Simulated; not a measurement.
Values are calculated unless marked as measured or tabulated.
All-electron atom: Zr in [Kr] 4d2 5s2. Level of theory: scalar-relativistic Kohn-Sham, PBEsol, spin-polarised, spherical densities, finite nucleus; open shells are filled with parallel spins first (spin-orbit coupling, left out, can overturn this in heavy ions); Fermi nuclear charge, rms radius 4.2694 fm (a radial shooting solver on a logarithmic mesh with Libxc functionals).

Unscreened Slater integrals over Kohn-Sham orbitals (cm^-1). They are taken over the spin-up orbitals.

\begin{tabular}{lr}
integral & value \\ \hline
F0(4d,4d) & 89164 \\
F2(4d,4d) & 42910 \\
F4(4d,4d) & 27398 \\
F0(4d,5s) & 63702 \\
G2(4d,5s) & 17161 \\
F0(4d,4p) & 108070 \\
F2(4d,4p) & 48725 \\
G1(4d,4p) & 58203 \\
G3(4d,4p) & 35010 \\
F0(4d,4s) & 111520 \\
G2(4d,4s) & 39309 \\
F0(5s,5s) & 54346 \\
F0(5s,4p) & 68805 \\
G1(5s,4p) & 4632.5 \\
F0(5s,4s) & 69579 \\
G0(5s,4s) & 2854.6 \\
F0(4p,4p) & 144110 \\
F2(4p,4p) & 75603 \\
F0(4p,4s) & 152390 \\
G1(4p,4s) & 102770 \\
F0(4s,4s) & 162460 \\
\end{tabular}

Derived for the open shells (J is the average intra-shell exchange parameter used in DFT+U). 4d: Racah B = F2/49 - 5 F4/441 = 565.1 cm^-1, C = 35 F4/441 = 2174 cm^-1, C/B = 3.85, F4/F2 = 0.638, J = (F2 + F4)/14 = 5022 cm^-1.

Timing: the calculation behind this needed 0.24 s on one thread (processor not recorded).
